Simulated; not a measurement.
Values are calculated unless marked as measured or tabulated.
Species: Pu16+. Configuration: [Xe] 4f14 5d10.

Code: a radial shooting solver on a logarithmic mesh with Libxc functionals. Model: Dirac Kohn-Sham, PBE, spin-unpolarised, spherical densities, point nucleus.

Energy parts (hartree):
part                       energy
total                 -29620.8339
kinetic                36824.7704
electron-nucleus      -76104.6876
Hartree                10146.6965
exchange-correlation    -487.6131

Orbitals (lengths in bohr, moments of r in powers of bohr; <r^-3> diverges for s and p1/2):
orbital  occ.  eigenvalue (hartree)      <r>       <r^4>  <r^-3>  small-component weight
1s1/2       2             -4498.124  0.01320   1.739e-07       -                1.34e-01
2s1/2       2             -855.6714  0.05462  0.00002336       -                3.18e-02
2p1/2       2             -825.7522  0.04412  0.00001330       -                3.19e-02
2p3/2       4             -669.0085  0.05464  0.00002606   38220                2.67e-02
3s1/2       2             -225.5347   0.1424   0.0008299       -                1.09e-02
3p1/2       2             -211.9939   0.1336   0.0007020       -                1.09e-02
3p3/2       4             -175.6606   0.1525    0.001145    9572                9.37e-03
3d3/2       4             -154.5190   0.1313   0.0007206    1707                9.26e-03
3d5/2       6             -147.2437   0.1368   0.0008278    1297                8.88e-03
4s1/2       2             -66.07461   0.3086     0.01659       -                4.01e-03
4p1/2       2             -59.94517   0.3066     0.01682       -                3.91e-03
4p3/2       4             -50.34191   0.3434     0.02611    2564                3.32e-03
4d3/2       4             -40.67342   0.3390     0.02696   431.4                3.11e-03
4d5/2       6             -38.91768   0.3499     0.03038   318.9                2.97e-03
4f5/2       6             -26.21166   0.3363     0.03069   80.05                2.63e-03
4f7/2       8             -25.74338   0.3416     0.03248   74.73                2.58e-03
5s1/2       2             -22.76676   0.6319      0.2752       -                1.35e-03
5p1/2       2             -20.31813   0.6530      0.3201       -                1.26e-03
5p3/2       4             -17.87895   0.7236      0.4783   656.7                1.07e-03
5d3/2       4             -14.21993   0.7832      0.6835   97.68                9.06e-04
5d5/2       6             -13.82649   0.8041      0.7568   72.17                8.69e-04

The highest occupied level is 5d5/2 at -376.24 eV. Summed over all electrons, <r^2> = 15.97 bohr^2, which gives a Langevin (diamagnetic) susceptibility term of -12.7 x 10^-6 cm^3/mol.

Cost: the run behind this needed 0.23 s (wall time) on one thread (processor not recorded).
